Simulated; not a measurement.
`[SiH3][CH](S)[GaH2]` + `N#COCN` → `N#C[O][GaH2]` + `NCC([SiH3])S`  (formal exchange of groups at a Ga–C bond)

Calculated with an electronic-structure code (gas phase, PBE0-D4/def2-TZVP geometries, no zero-point term in ΔE). CCSD(T)/CBS adds triple-zeta CCSD(T) − MP2 to the extrapolated MP2 energy (def2 sets, frozen cores). DFT in def2-TZVPP. For Ga outer-core shells are correlated without core-valence functions, which leaves a few kJ/mol of doubt a bond. Scalar relativity is left out up to krypton. One conformer a species, not always the lowest. Close contacts that the SMILES don't draw, and that count in the energies: Ga···S 2.58 Å in `[SiH3][CH](S)[GaH2]`.

`[SiH3][CH](S)[GaH2]`:

```xyz
11

Si   -1.647    0.131   -0.434
C     0.174    0.478   -0.258
S     1.170   -0.755   -1.194
Ga    1.095   -0.267    1.338
H    -2.382    1.028    0.497
H    -2.143    0.363   -1.819
H    -1.914   -1.286   -0.071
H     0.428    1.485   -0.585
H     2.328   -0.073   -1.235
H     0.401   -1.453    2.078
H     2.492    0.348    1.684
```

`N#COCN`:

Cartesian coordinates in Å:
```
N -0.289 1.088 -2.825
C -0.213 1.010 -1.673
O -0.130 0.931 -0.401
C 0.061 -0.473 0.121
N 0.142 -0.481 1.503
H 0.980 -0.832 -0.341
H -0.800 -1.036 -0.238
H -0.703 -0.198 1.975
H 0.950 -0.009 1.879
```

`N#C[O][GaH2]`:

```xyz
6

N     2.478   -0.324    0.742
C     1.500    0.201    0.412
O     0.440    0.800    0.050
Ga   -1.148   -0.064   -0.324
H    -1.064   -1.600   -0.153
H    -2.206    0.987   -0.727
```

`NCC([SiH3])S`:

```xyz
14

N    -0.402    1.626   -0.093
C     0.866    0.931    0.032
C     0.617   -0.537    0.337
Si   -0.560   -1.342   -0.906
S     0.002   -0.821    2.027
H    -0.839    1.711    0.817
H    -0.274    2.562   -0.453
H     1.383    0.995   -0.932
H     1.538    1.357    0.793
H     1.565   -1.085    0.308
H    -0.353   -2.814   -0.855
H    -1.977   -1.058   -0.569
H    -0.257   -0.866   -2.283
H    -1.309   -0.658    1.778
```

| level | ΔE (kJ/mol) |
| --- | --- |
| ωB97M-V | -97.7 |
| MP2/def2-SVP | -113.3 |

Q: What does CCSD(T)/CBS give? (An estimate is asked.)

A: the program gave: -94.1 kJ/mol. The listed levels differ from it by -3.6, -19.2 kJ/mol.

Largest T1 diagnostic among the species: 0.015.

In def2-TZVPP, CCSD(T) changes the Hartree–Fock value by +16.5 kJ/mol (the triples alone add +4.6 kJ/mol) and MP2 changes it by +13.6 kJ/mol. From BLYP to BHLYP (50 % exact exchange), in def2-TZVPP and without D4, ΔE moves by −16.3 kJ/mol. The D4 term adds −3.1 kJ/mol with B3LYP and −1.8 kJ/mol with PBE0; it sums over pairs of atoms, weighted by their polarisabilities, and B3LYP, whose exchange is more repulsive, gets the larger term.

CCSD(T)/CBS has its own doubt, a few kJ/mol and more with outer-core shells, so smaller differences from it don't rank the levels.

B3LYP here is the variant with VWN-RPA as its local correlation; programs differ in this.

Wall times of runs on species here (6 to 14 atoms): PBE0-D4/def2-TZVPP single point (4 runs), 2.1 to 5.5 s each; CCSD(T)/def2-SVP single point (4 runs), 3 to 11 s each; B97M-V/def2-TZVPP single point (4 runs), 5 to 13 s each; PBE0-D4/def2-TZVP relaxation (4 runs), 22 to 62 s each; CCSD(T)/def2-TZVPP single point (4 runs), 43 s to 7.1 min each; PBE0-D4/def2-TZVP vibrational analysis (4 runs), 67 s to 4.3 min each. They ran on 2 to 4 threads of various AMD EPYC, Arm Neoverse and Intel Xeon processors. The hosts were shared, and the program was a development build.
